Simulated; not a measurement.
The numbers below are computed, except where a source is named.
Exchange energies: the exact (Fock) value of the Kohn-Sham orbitals and density-functional approximations, as 100 (|E| - |E exact|)/|E exact|, negative where the magnitude is too small. Species: No [Rn] 5f14 7s2; Cs [Xe] 6s1. Code: a radial shooting solver on a logarithmic mesh with Libxc functionals. Model: non-relativistic Kohn-Sham, r2SCAN, spin-polarised, spherical densities, point nucleus; meta-GGA in the generalised Kohn-Sham scheme. Every spin shell is full or empty, so the densities are truly spherical. Functionals are evaluated on that one density, not self-consistently.

functional,No,Cs
exact (hartree),-511.803,-184.064
LDA,-3.37,-4.70
RPBE,-0.20,-0.27
PW91,+0.07,-0.03
WC,-0.53,-0.85
B86b,+0.01,-0.04
APBE,+0.23,+0.27
TPSS,-0.45,-0.34
SCAN,+0.02,+0.13
r2SCAN,-0.21,-0.14
TASK,-1.64,-2.22
MVS,+0.06,+0.06

Of two timed runs behind this, the shorter took 0.29 s of wall time and the longer 0.38 s, on one thread (processor not recorded).
